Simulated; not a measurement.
Calculated with an electronic-structure code (gas phase, PBE0-D4/def2-TZVP geometries, no zero-point term in ΔE). CBS: MP2 limit from def2 TZ/QZ plus the TZ coupled-cluster correction, frozen cores. This one scheme is used for every species. DFT in def2-TZVPP. B3LYP here is the variant with VWN-RPA as its local correlation; programs differ in this. One conformer a species, not always the lowest.

Reaction (ligand exchange at the Si–C bond): `N[SiH](O)C=S` + `N[SiH](N)F` → `N[Si@H](O)N[Si@@H](N)F` + `C=S`

| level | ΔE (kJ/mol) | difference from CCSD(T)/CBS |
| --- | --- | --- |
| PBE-D4 | -76.0 | 3.9 |
| r2SCAN-D4 | -80.4 | -0.5 |
| PBE0-D4 | -78.5 | 1.4 |
| B3LYP-D4 | -81.3 | -1.4 |
| ωB97X-V | -79.9 | 0.0 |
| ωB97M-V | -81.1 | -1.2 |
| B2PLYP | -78.5 | 1.4 |
| PBE | -71.6 | 8.3 |
| r2SCAN | -79.0 | 0.9 |
| PBE0 | -74.7 | 5.2 |
| B3LYP | -74.7 | 5.2 |
| HF/def2-TZVPP | -76.9 | 3.0 |
| MP2/def2-TZVPP | -82.8 | -2.9 |
| SCS-MP2/def2-TZVPP | -81.2 | -1.3 |
| CCSD/def2-TZVPP | -82.3 | -2.4 |
| CCSD(T)/def2-TZVPP | -83.3 | -3.4 |
| HF/def2-QZVPP | -76.9 | 3.0 |
| MP2/def2-QZVPP | -80.8 | -0.9 |
| SCS-MP2/def2-QZVPP | -79.2 | 0.7 |
| HF/CBS(def2) | -76.9 | 3.0 |
| MP2/CBS(def2) | -79.4 | 0.5 |
| CCSD/CBS(def2) | -78.9 | 1.0 |
| CCSD(T)/CBS | -79.9 | 0 |

Largest T1 diagnostic among the species: 0.016.

The D4 term adds −6.7 kJ/mol with B3LYP and −3.9 kJ/mol with PBE0; it sums over pairs of atoms, weighted by their polarisabilities, and B3LYP, whose exchange is more repulsive, gets the larger term. From PBE to PBE0 (25 % exact exchange), in def2-TZVPP and without D4, ΔE moves by −3.0 kJ/mol. In def2-TZVPP, CCSD(T) changes the Hartree–Fock value by −6.4 kJ/mol (the triples alone add −1.0 kJ/mol) and MP2 changes it by −5.9 kJ/mol.

CCSD(T)/CBS has its own doubt, a few kJ/mol and more with outer-core shells, so smaller differences from it don't rank the levels.

Wall-clock times of runs on species here (4 to 15 atoms): PBE-D4/def2-TZVPP single point (4 runs), 0.7 to 3.5 s each on 2 to 4 threads, plus one NVIDIA H100 GPU for one of the runs; wB97X-V/def2-TZVPP single point (4 runs), 1.9 to 8 s each on 2 to 4 threads, plus one NVIDIA H100 GPU for one of the runs; CCSD(T)/def2-QZVPP single point, 19 s on 2 threads; PBE0-D4/def2-TZVP vibrational analysis (3 runs), 12 s to 2.3 min each on 2 to 4 threads. They ran on AMD EPYC 7R13 or Arm Neoverse V1 (where recorded). Some hosts and some GPUs were shared with other jobs. The program was a development build.
